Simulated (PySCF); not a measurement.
Compound: B(OMe2)F3, C₂H₆BF₃O.
Geometry (PBE0-D3(BJ)/def2-SVP, Å), atoms numbered from 1 in this order:
```
atom  x, y, z in Å
B1     0.2664   -0.2970   -1.5246
O2     0.1752   -0.3086    0.1654
C3    -1.1350   -0.5040    0.6875
C4     0.9197    0.7187    0.8107
H5    -1.5790   -1.3239    0.1143
H6    -1.7338    0.4121    0.5656
H7    -1.0582   -0.7769    1.7494
H8     0.4088    1.6877    0.6989
H9     1.0334    0.4619    1.8733
H10    1.8975    0.7490    0.3197
F11    1.6009   -0.2586   -1.7379
F12   -0.4050    0.8378   -1.8490
F13   -0.3604   -1.4502   -1.8512
```

Computed with PBE0-D3(BJ)/def2-SVP geometry optimisation, gas phase in PySCF.

Masses are those of the commonest isotopes; rigid-rotor values at the optimised geometry. 

Problem. Give the principal moments of inertia and the rotational constants in GHz.

Solution. Ia = 151.89, Ib = 216.48, Ic = 262.48 u·Å²; 505379 MHz·u·Å²/I gives 3327, 2335 and 1925 MHz, that is A = 3.3274, B = 2.3346, C = 1.9254 GHz.

Problem. Classify the top.

Solution. An asymmetric top. Ray's parameter κ = (2B − A − C)/(A − C) = -0.416; −1 is the prolate and +1 the oblate limit.

Problem. Is it planar, by Δ = Ic − Ia − Ib?

Solution. Not planar: Δ = Ic − Ia − Ib = -105.88 u·Å². For a rigid frame Δ = −2 Σ m c², so Σ m c² = 52.94 u·Å² lies off the ab plane: 3.17 from hydrogen and 49.77 from heavier atoms. The atom farthest from that plane is 1.38 Å away.

Problem. Give the other two planar moments, Paa and Pbb, and the rms extents of the mass along the axes.

Solution. Paa = Σ m a² = (Ib + Ic − Ia)/2 = 163.54 and Pbb = Σ m b² = (Ia + Ic − Ib)/2 = 98.95 u·Å². With the mass M = 114.05 u, the rms extents √(P/M) along a, b and c are 1.20, 0.93, 0.68 Å.

Problem. Which lines would a microwave search look for?

Solution. The dipole components are |μa| = 5.39 D, |μb| = 0.00 D, |μc| = 0.02 D; the mirror of this Cs structure is the ac plane, so μb vanishes by symmetry and there are no b-type lines. Intensities carry the squares of the components, which stand as 1.00 : 0.00 (a : c). Some lines, for components of 0.1 D or more:

```
type  branch         J(Ka,Kc)    MHz  lower level (cm⁻¹)
   a       Q  1(1,0) ← 1(1,1)    409               0.175
   a       Q  3(2,1) ← 3(2,2)    477               1.012
   a       Q  2(1,1) ← 2(1,2)   1228               0.446
   a       Q  3(1,2) ← 3(1,3)   2438               0.850
   a       R  1(0,1) ← 0(0,0)   4260               0.000
   a       R  2(1,2) ← 1(1,1)   8111               0.175
   a       R  2(0,2) ← 1(0,1)   8417               0.142
   a       R  2(1,1) ← 1(1,0)   8929               0.189
   a       R  3(1,3) ← 2(1,2)  12108               0.446
   a       R  3(0,3) ← 2(0,2)  12406               0.423
   a       R  3(2,2) ← 2(2,1)  12780               0.586
   a       R  3(2,1) ← 2(2,0)  13154               0.589
   a       R  3(1,2) ← 2(1,1)  13319               0.487
```

No frequency check. Zero-point vibration and centrifugal distortion are left out. A rigid rotor knows nothing of internal rotation, which can split or shift real lines. Quadrupole hyperfine structure (11B) is left out.

Time and hardware: the PBE0-D3(BJ)/def2-SVP geometry optimisation behind this (13 atoms in its input) took 3.8 min of wall time on one thread of Intel Xeon at 2.5 GHz, with a peak memory of 0.49 GiB. The host was shared with other jobs, which can slow a run.
